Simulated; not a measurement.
The numbers below are computed, except where a source is named.
Q: Species: Db3+. Configuration: [Rn] 5f14 6d2. Level of theory: Dirac Kohn-Sham, PBE, spin-unpolarised, spherical densities, finite nucleus; open shells are shared between the two j in proportion to 2j + 1; Fermi nuclear charge, rms radius 5.96 fm (estimated from 0.836 A^(1/3) + 0.57 fm) (a radial shooting solver on a logarithmic mesh with Libxc functionals). Some entries of the table are withheld. Estimate them.

orbital,occ.,eigenvalue (eV),r(max) (bohr)
1s1/2,2,-161102.4,0.006218
2s1/2,2,-31762.76,0.03911
2p1/2,2,-30842.28,0.02654
2p3/2,4,-23270.79,0.03734
3s1/2,2,-8364.470,0.1116
3p1/2,2,-7925.919,0.1021
3p3/2,4,-6122.555,0.1232
3d3/2,4,-5434.975,0.09369
3d5/2,6,-5103.058,0.09903
4s1/2,2,-2312.322,0.2470
4p1/2,2,-2103.321,0.2417
4p3/2,4,-1603.206,0.2809
4d3/2,4,-1275.574,0.2671
4d5/2,6,-1189.667,0.2777
4f5/2,6,-758.1938,(1)
4f7/2,8,-733.6618,(2)
5s1/2,2,-574.1718,(3)
5p1/2,2,-484.7319,0.5051
5p3/2,4,-349.6154,0.5815
5d3/2,4,-219.0491,0.6089
5d5/2,6,-199.3603,0.6319
6s1/2,2,-110.1768,1.025
6p1/2,2,(4),1.096
6p3/2,4,(5),1.306
5f5/2,6,-52.0000,0.7157
5f7/2,8,-48.6558,0.7308
6d3/2,0.8,-28.2856,1.674
6d5/2,1.2,-26.6341,1.765

A: 
(1) 4f5/2 r(max) (bohr): 0.2295
(2) 4f7/2 r(max) (bohr): 0.2340
(3) 5s1/2 r(max) (bohr): 0.4977
(4) 6p1/2 eigenvalue (eV): -81.6839
(5) 6p3/2 eigenvalue (eV): -58.7137

Run time: the calculation behind this needed 0.19 s of wall time on one thread of AMD EPYC 7R43. The host was shared with other jobs.
